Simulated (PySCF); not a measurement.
Predicted microwave data (PBE0/pcSseg-1 in PySCF (dipole) on a GFN2-xTB geometry, gas phase) for one isomer of C5H7F3N2:

- Rotational constants: A = 2528, B = 697.1, C = 617.7 MHz
- Dipole components: |μa| = 1.97 D, |μb| = 0.35 D, |μc| = 0.91 D
- Inertial defect: -106.77 u·Å²
- κ: -0.92

Question: Which candidate fits, each taken in the one conformer that was computed?
A. `[CH2:1]=[CH:2]/[CH:3]=[N:4]\[NH:5][CH2:6][C:7]([F:8])([F:9])[F:10]` with C1–C2–C3–N4 180°, C3–N4–N5–C6 -161°, N4–N5–C6–C7 88°
B. `[CH3:1][CH2:2]/[CH:3]=[N:4]/[N:5]=[CH:6]\[C:7]([F:8])([F:9])[F:10]` with C1–C2–C3–N4 119°, C3–N4–N5–C6 103°
C. `[CH3:1][C:2]([CH3:3])=[N:4]/[N:5]=[CH:6]/[C:7]([F:8])([F:9])[F:10]` with C2–N4–N5–C6 103°
D. `C[C@@H]1CNN=C1C(F)(F)F`
E. `[CH3:1]/[CH:2]=[N:3]\[N:4]=[C:5](/[CH3:6])[C:7]([F:8])([F:9])[F:10]` with C2–N3–N4–C5 -103°

Answer: B. It is CC/C=N/N=C\C(F)(F)F, a near-prolate asymmetric top, point group C1. The candidates at the same level (rigid rotor, commonest isotopes):

| SMILES | A (MHz) | B (MHz) | C (MHz) | μa (D) | μb (D) | μc (D) | Δ (u·Å²) | point group | rotor |
| --- | --- | --- | --- | --- | --- | --- | --- | --- | --- |
| CC/C=N/N=C\C(F)(F)F | 2528 | 697.1 | 617.7 | 1.97 | 0.35 | 0.91 | -106.77 | C1 | near-prolate asymmetric top |
| CC(C)=N/N=C/C(F)(F)F | 3364 | 541.1 | 514.3 | 4.31 | 1.12 | 1.47 | -101.62 | C1 | near-prolate asymmetric top |
| C=C/C=N\NCC(F)(F)F | 3168 | 584.2 | 566.0 | 1.38 | 0.14 | 1.69 | -131.72 | C1 | near-prolate asymmetric top |
| C[C@@H]1CNN=C1C(F)(F)F | 2160 | 1092 | 864.3 | 4.34 | 1.33 | 0.06 | -112.17 | C1 | asymmetric top |
| C/C=N\N=C(/C)C(F)(F)F | 2548 | 714.5 | 686.9 | 3.33 | 1.99 | 1.35 | -169.83 | C1 | near-prolate asymmetric top |

`C=C/C=N\NCC(F)(F)F` has A 25 % too high; `C/C=N\N=C(/C)C(F)(F)F` has C 11 % too high; `C[C@@H]1CNN=C1C(F)(F)F` has B 57 % too high; `CC(C)=N/N=C/C(F)(F)F` has A 33 % too high. No structure here is proved a minimum.

Cost: 5 timed runs behind this (PBE0/pcSseg-1 NMR shielding; inputs of 17 atoms) took 34 s to 2 min of wall time each (median 41 s), on one thread of Arm Neoverse V1 (where recorded). Some hosts were shared with other jobs.
